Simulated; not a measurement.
Mo4+, configuration [Ar] 3d10 4s2 4p(1/2: 2, 3/2: 3) 4d(3/2: 3, 5/2: 0) (not the ground configuration). Method: Dirac Kohn-Sham, PBE, spin-unpolarised, spherical densities, finite nucleus; Fermi nuclear charge, rms radius 4.4091 fm; computed with a radial shooting solver on a logarithmic mesh with Libxc functionals.

Unscreened Slater integrals over Kohn-Sham orbitals (eV). Large and small components are both included. Empty in this configuration: 4d5/2.

F0(4d3/2,4d3/2): 16.432
F2(4d3/2,4d3/2): 8.4106
F0(4d3/2,4p3/2): 18.108
F2(4d3/2,4p3/2): 9.1099
G1(4d3/2,4p3/2): 11.447
G3(4d3/2,4p3/2): 7.0479
F0(4d3/2,4p1/2): 18.254
G1(4d3/2,4p1/2): 11.369
F0(4d3/2,4s1/2): 18.741
G2(4d3/2,4s1/2): 8.3600
F0(4d3/2,4d5/2): 16.378
F2(4d3/2,4d5/2): 8.3842
G2(4d3/2,4d5/2): 8.3812
G4(4d3/2,4d5/2): 5.5434
F0(4p3/2,4p3/2): 20.477
F2(4p3/2,4p3/2): 10.828
F0(4p3/2,4p1/2): 20.698
G2(4p3/2,4p1/2): 10.923
F0(4p3/2,4s1/2): 21.436
G1(4p3/2,4s1/2): 14.548
F0(4p3/2,4d5/2): 18.034
F2(4p3/2,4d5/2): 9.0537
G1(4p3/2,4d5/2): 11.355
G3(4p3/2,4d5/2): 6.9899
F0(4p1/2,4p1/2): 20.928
F0(4p1/2,4s1/2): 21.697
G1(4p1/2,4s1/2): 14.833
F0(4p1/2,4d5/2): 18.177
G3(4p1/2,4d5/2): 6.9275
F0(4s1/2,4s1/2): 22.570
F0(4s1/2,4d5/2): 18.658
G2(4s1/2,4d5/2): 8.2648
F0(4d5/2,4d5/2): 16.325
F2(4d5/2,4d5/2): 8.3587
F4(4d5/2,4d5/2): 5.5287

Cost: the run behind this needed 0.15 s of wall time on one thread (processor not recorded).
